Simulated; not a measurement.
Sc III, 19 electrons, occupied as [Ne] 3s2 3p5 3d1 4p1 (not the ground configuration). Method: Dirac Kohn-Sham, BLYP, spin-unpolarised, spherical densities, finite nucleus; open shells fill j = l - 1/2 first; Fermi nuclear charge, rms radius 3.5459 fm; computed with a radial shooting solver on a logarithmic mesh with Libxc functionals.

Normalised radial functions P(r) = r R(r) (large component), r in bohr:

r	4s1/2	4p1/2
0.009071	0.0595	0.0032
0.01181	0.0727	0.0051
0.0155	0.0874	0.0083
0.02019	0.1016	0.0133
0.02629	0.1136	0.0209
0.0345	0.1202	0.0327
0.04493	0.1160	0.0493
0.0585	0.0957	0.0721
0.07679	0.0525	0.1023
0.09999	-0.0125	0.1358
0.1302	-0.0934	0.1672
0.1709	-0.1728	0.1852
0.2225	-0.2128	0.1720
0.2921	-0.1774	0.1096
0.3803	-0.0508	-0.0031
0.4952	0.1383	-0.1475
0.65	0.3101	-0.2763
0.8464	0.3416	-0.3117
1.102	0.1708	-0.2044
1.447	-0.1693	0.0470
1.884	-0.5043	0.3445
2.453	-0.6743	0.5692
3.22	-0.6007	0.6141
4.192	-0.3719	0.4685
5.503	-0.1478	0.2410
7.165	-0.0361	0.0802
9.33	-0.0047	0.0154

4s1/2 (empty): eigenvalue -18.917 eV, 3 radial nodes at r = 0.0956, 0.410, 1.28 bohr, <r> = 2.88 bohr, 90 % of the charge inside 4.19 bohr. 4p1/2: eigenvalue -14.345 eV, 2 radial nodes at r = 0.378, 1.39 bohr, <r> = 3.33 bohr, 90 % of the charge inside 4.86 bohr.

Run time: the run behind this took 0.11 s (wall time) on one thread (processor not recorded).
